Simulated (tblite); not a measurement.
Compound: C6H11FSi2.
SMILES with atom numbers: `[CH:1]#[C:2][CH2:3][CH2:4][Si:5]1([F:6])[CH2:7][SiH2:8][CH2:9]1` (hydrogens: H10 on C1; H11, H12 on C3; H13, H14 on C4; H15, H16 on C7; H17, H18 on Si8; H19, H20 on C9)

Computed geometry: GFN2-xTB, gas phase.

Task: Give the optimised bond lengths and angles.

Result: 
```json
{"bond": "C1≡C2", "length (Å)": "1.197", "order": "triple"}
{"bond": "C2–C3", "length (Å)": "1.447", "order": "single"}
{"bond": "C3–C4", "length (Å)": "1.533", "order": "single"}
{"bond": "C4–Si5", "length (Å)": "1.895", "order": "single"}
{"bond": "Si5–F6", "length (Å)": "1.633", "order": "single"}
{"bond": "Si5–C7, Si5–C9", "length (Å)": "1.908", "order": "single"}
{"bond": "C7–Si8, Si8–C9", "length (Å)": "1.920", "order": "single"}
{"bond": "C1–H10", "length (Å)": "1.049", "order": "single"}
{"bond": "C3–H11, C3–H12", "length (Å)": "1.094", "order": "single"}
{"bond": "C4–H13, C4–H14", "length (Å)": "1.091", "order": "single"}
{"bond": "C7–H15, C9–H20", "length (Å)": "1.086", "order": "single"}
{"bond": "C7–H16, C9–H19", "length (Å)": "1.086", "order": "single"}
{"bond": "Si8–H17", "length (Å)": "1.464", "order": "single"}
{"bond": "Si8–H18", "length (Å)": "1.463", "order": "single"}
```

Bonds in one row agree within 0.01 Å and their mean is given. Orders are formal, as drawn. A selection of angles:
```json
{"angle": "C2–C1–H10", "degrees": "179.1"}
{"angle": "C1–C2–C3", "degrees": "178.9"}
{"angle": "C2–C3–C4", "degrees": "111.8"}
{"angle": "C2–C3–H11", "degrees": "108.8"}
{"angle": "C2–C3–H12", "degrees": "108.4"}
{"angle": "C4–C3–H11", "degrees": "109.6"}
{"angle": "H11–C3–H12", "degrees": "108.1"}
{"angle": "C3–C4–Si5", "degrees": "112.3"}
{"angle": "C3–C4–H13", "degrees": "108.4"}
{"angle": "C3–C4–H14", "degrees": "109.1"}
{"angle": "Si5–C4–H13", "degrees": "109.2"}
{"angle": "Si5–C4–H14", "degrees": "110.6"}
{"angle": "H13–C4–H14", "degrees": "107.0"}
{"angle": "C4–Si5–F6", "degrees": "105.2"}
{"angle": "C4–Si5–C7", "degrees": "120.0"}
{"angle": "C4–Si5–C9", "degrees": "122.3"}
{"angle": "F6–Si5–C7", "degrees": "109.6"}
{"angle": "C7–Si5–C9", "degrees": "89.0"}
{"angle": "Si5–C7–Si8", "degrees": "91.2"}
{"angle": "Si5–C7–H15", "degrees": "114.1"}
{"angle": "Si5–C7–H16", "degrees": "115.4"}
{"angle": "Si8–C7–H15", "degrees": "114.9"}
{"angle": "Si8–C7–H16", "degrees": "114.4"}
{"angle": "H15–C7–H16", "degrees": "106.7"}
{"angle": "C7–Si8–C9", "degrees": "88.2"}
{"angle": "C7–Si8–H17", "degrees": "114.1"}
{"angle": "C7–Si8–H18", "degrees": "114.1"}
{"angle": "H17–Si8–H18", "degrees": "110.7"}
{"angle": "Si8–C9–H19", "degrees": "114.5"}
```

Torsions: C2–C3–C4–Si5 66° (synclinal); C3–C4–Si5–F6 58° (synclinal); C4–Si5–C7–Si8 131° (anticlinal); Si5–C7–Si8–C9 -4° (synperiplanar); C7–Si8–C9–Si5 4° (synperiplanar); C4–Si5–C9–Si8 -129° (anticlinal). The mirror-image conformer, all signs reversed, is as good.

The 3 C–C bonds span 1.197 Å (C1≡C2, drawn triple) to 1.533 Å (C3–C4, drawn single), a spread of 0.336 Å. Si8 (SiH2 silicon) has angles from 88.2° to 114.1°. The 5 C–Si bonds span 1.895 Å (C4–Si5, drawn single) to 1.921 Å (Si8–C9, drawn single), a spread of 0.026 Å. Si5 (fluorine-bound silicon) has angles from 89.0° to 122.3°. Of the pairs four or more bonds apart, C2···C9 is among the closest relative to their van der Waals radii: 3.54 Å, 104 % of the sum of Bondi's values. The 4-membered ring Si5–C7–Si8–C9 has internal angles of 88.2° to 91.3° (sum 360°, against 360° for a flat polygon); it is slightly puckered (a soft mode that the optimisation may not have finished), 0.03 Å rms from its mean plane, widest ring torsion 4°.

Point group: C1 (no symmetry element, even within 0.4 Å). Its GFN2-xTB frequencies are all real (lowest 22 cm⁻¹). One conformer, not necessarily the lowest.

Wall time of the runs with 20 atoms in the input: GFN2-xTB harmonic vibrations run, 3.5 s; GFN2-xTB geometry optimisation, 3.6 s. They ran on one thread of Intel Xeon at 2.5 GHz. Each time covers all that its run computed. The hosts were shared with other jobs, which can slow a run.
